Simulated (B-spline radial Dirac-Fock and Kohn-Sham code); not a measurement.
**Ionisation of each subshell: Hs⁷²⁺**

System: hassium as Hs⁷²⁺, [Ar] 3d10 4s2 4p6 (predicted ground configuration); nuclear rms radius 5.9666 fm (A = 269).

The run's input, task.json:

```json
{"items": [{
  "Z": 108,
  "q": 72,
  "cfg": [[1, 0, 2], [2, 0, 2], [2, 1, 6], [3, 0, 2], [3, 1, 6], [3, 2, 10], [4, 0, 2], [4, 1, 6]],
  "A": 269,
  "rrms": 5.9666,
  "do": ["binding"]
}]}
```

Launch: `python xray_run.py task.json out`

The computed values come from a radial atomic solver: Dirac-Fock energy differences between relaxed states, corrected for Breit and QED terms. Correlation and solid-state effects are left out. Energies are counted from the vacuum level.

All terms are in eV, carry their sign (relaxation lowers the binding energy) and add up to the binding energy; ⟨r⟩ is the mean radius of the orbital in the initial state.

| subshell | −ε (Koopmans) | relaxation | Breit | QED | binding energy | ⟨r⟩ (bohr) |
| --- | --- | --- | --- | --- | --- | --- |
| K | 179300.0 | -76.41 | -863.03 | -460.92 | 177899.7 | 0.011 |
| L1 | 39835.1 | -28.54 | -120.10 | -85.83 | 39600.6 | 0.043 |
| L2 | 38803.8 | -35.40 | -196.97 | -15.39 | 38556.0 | 0.034 |
| L3 | 29945.8 | -25.79 | -89.49 | -12.80 | 29817.7 | 0.046 |
| M1 | 13974.9 | -6.50 | -27.94 | -20.27 | 13920.2 | 0.112 |
| M2 | 13509.3 | -7.78 | -44.82 | -4.27 | 13452.5 | 0.104 |
| M3 | 11294.2 | -5.32 | -19.84 | -4.00 | 11265.0 | 0.125 |
| M4 | 10604.8 | -7.41 | -18.75 | 1.05 | 10579.7 | 0.107 |
| M5 | 10206.0 | -6.52 | -12.82 | 0.17 | 10186.8 | 0.113 |
| N1 | 6693.9 | -0.86 | -9.59 | -6.81 | 6676.6 | 0.226 |
| N2 | 6466.2 | -1.06 | -14.82 | -1.39 | 6448.9 | 0.220 |
| N3 | 5703.8 | -0.71 | -6.52 | -1.41 | 5695.1 | 0.251 |

For the deepest level, K (1s), the Breit terms make up -0.485 % of the binding energy, QED -0.259 % and orbital relaxation -0.043 %.

Going to the tabulated ground configuration of the next ion removes an electron from N3 (4p3/2), computed at 5695.1 eV. NIST lists 5700 ± 70 eV as the ionisation energy of this species (theoretical), +4.86 eV from the computed value, within the stated uncertainty.
